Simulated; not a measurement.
Molecular dynamics of C₂H₁₁NOSi

input.yaml

```yaml
crystal:
  periodic: [false, false, false]
  atoms:
    - { symbol: Si, position_ang: [-0.7137, 0.3334, -0.9718] }
    - { symbol: C, position_ang: [0.2918, -1.5858, -0.7756] }
    - { symbol: H, position_ang: [-1.4425, -0.212, -2.1543] }
    - { symbol: H, position_ang: [-1.8374, 0.7453, -0.1379] }
    - { symbol: O, position_ang: [0.2497, 1.4603, -1.6566] }
    - { symbol: H, position_ang: [0.694, -0.6143, 0.1486] }
    - { symbol: "N", position_ang: [0.5318, 0.5798, 0.7316] }
    - { symbol: C, position_ang: [0.0298, 0.5969, 2.0839] }
    - { symbol: H, position_ang: [0.8507, -2.1665, -0.0235] }
    - { symbol: H, position_ang: [0.8797, -1.6375, -1.6882] }
    - { symbol: H, position_ang: [-0.6073, -2.1798, -0.9169] }
    - { symbol: H, position_ang: [0.1278, 1.6579, -2.5816] }
    - { symbol: H, position_ang: [1.2835, 1.2446, 0.6098] }
    - { symbol: H, position_ang: [0.8134, 0.343, 2.8073] }
    - { symbol: H, position_ang: [-0.7694, -0.1401, 2.1692] }
    - { symbol: H, position_ang: [-0.3819, 1.5748, 2.356] }
magnetization:
  spin_polarized: true
basis:
  gaussian: { orbitals: STO-3G }
hamiltonian:
  xc: pbe0
  dispersion: d4
md:
  timestep: 0.5
  n_steps: 150
  ensemble: nve
  temperature: 600.0
  initial_velocities: maxwell_boltzmann
  seed: 484941
```

Run as:

```bash
$ dft run input.yaml --threads 1 --pin off --max-ram 2048MiB --backend cpu --events-out ev --progress --plain --runs-dir out
```

It starts from a rough guess of a transition structure, not a stationary point.

Output, in part (warnings, step lines):

```
md step     0: t =     0.00 fs  T =   600.0 K  F+E_penalty+E_count = -13490.30437485 eV  E_kin = 1.085784 eV  conserved = -13489.21859085 eV  (24 SCF iters)
[... lines left out ...]
Error: SIGTERM received: run cancelled behind 880 evaluations of the mean field
```

The steps, from the saved trajectory:

```csv
time (fs),T (K),potential energy less start (eV),conserved less start (meV/atom)
0.0,600,0.000,0.00
1.5,512,0.164,0.37
3.0,639,-0.067,0.22
4.5,846,-0.453,-0.49
6.0,665,-0.105,0.79
7.5,1107,-0.928,-0.68
9.0,1234,-1.153,-0.36
10.5,935,-0.599,0.37
12.0,1005,-0.726,0.41
13.5,1436,-1.520,-0.48
15.0,1342,-1.347,-0.29
16.5,1260,-1.187,0.45
18.0,1669,-1.945,-0.63
19.5,1525,-1.672,0.12
21.0,1376,-1.401,0.24
22.5,1404,-1.455,-0.04
24.0,1284,-1.242,-0.29
25.5,1082,-0.864,0.53
27.0,1232,-1.152,-0.54
28.5,1074,-0.852,0.34
30.0,1186,-1.058,0.14
31.5,1442,-1.524,0.00
33.0,1575,-1.770,-0.33
34.5,1529,-1.674,0.39
36.0,1632,-1.880,-0.79
37.5,1262,-1.189,0.58
39.0,1322,-1.309,-0.12
40.5,1350,-1.356,0.00
42.0,1278,-1.225,0.12
43.5,1393,-1.430,0.33
45.0,1670,-1.950,-0.84
46.5,1290,-1.238,0.63
48.0,1359,-1.376,-0.23
49.5,1389,-1.431,-0.21
51.0,1117,-0.933,0.20
52.5,1076,-0.856,0.41
54.0,1413,-1.477,-0.31
55.5,1449,-1.538,-0.12
```

The run was cut off at its time limit. The conserved energy stayed within 1.1 meV per atom of its start (net change 0.22 meV per atom), so the integration is sound. The system heated up, since it started high on the potential surface and ran downhill. The run was cut off by its time limit. A run of 0.056 ps of so small a system gives no equilibrium averages. The orbitals stay closed-shell, which can raise the energy where a bond breaks towards radicals; this wasn't checked here. Limits of this set-up: minimal basis.

The step under study would form Si1–N7, C2–H6 and break Si1–C2, H6–N7. These pairs go: Si1–N7 2.12 → 3.18 Å, C2–H6 1.40 → 4.64 Å, Si1–C2 2.18 → 2.00 Å, H6–N7 1.34 → 1.14 Å. In the last frame they stand as before the step (other bonds may differ from the relaxed reactants and products). It ends as CH5N + CH6OSi. Pairs count as bonded within 1.25 times the sum of covalent radii (0.12 Å more for H–H).

Last frame:

```xyz
16
Properties=species:S:1:pos:R:3
Si -0.914 0.075 -1.187
C -0.004 -1.690 -1.431
H -1.802 0.159 -2.252
H -1.719 0.512 -0.061
O 0.350 1.358 -1.333
H 2.059 1.052 1.692
N 1.101 0.701 1.187
C 0.005 0.997 2.221
H -0.426 -2.399 -0.695
H 1.052 -1.431 -1.025
H 0.174 -2.071 -2.421
H 0.021 2.269 -1.868
H 0.878 1.145 0.329
H 0.499 1.284 3.178
H -0.417 -0.012 2.444
H -0.814 1.742 1.977
```

Time of the run: 15 min on 1 thread of Intel(R) Xeon(R) Platinum 8175M CPU @ 2.50GHz (Skylake/Cascade Lake) (shared host), peak memory 0.18 GiB.
